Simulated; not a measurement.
The gradient vanishes at this geometry of Ga(OH)3 (point group Cs).

```xyz
7

Ga    -0.2087     0.0802    -0.0329
O      1.5676     0.3080     0.2119
H      2.0458    -0.5314     0.3139
O     -1.2181     1.5462    -0.2270
H     -0.6664     2.3451    -0.1725
O     -1.0643    -1.4991    -0.1001
H     -0.4560    -2.2488     0.0067
```
Charge 0, spin multiplicity 1.

Question: A frequency calculation with PBE/def2-TZVP, restricted as run follows. What does it show?

Answer: Minimum. Modes (cm⁻¹): 167, 175, 187, 212, 307, 340 (the lowest ones). Another start of this set ends 1.61 kcal/mol lower at this level (trigonal planar; that end against this one: another conformation or arrangement; C3h).
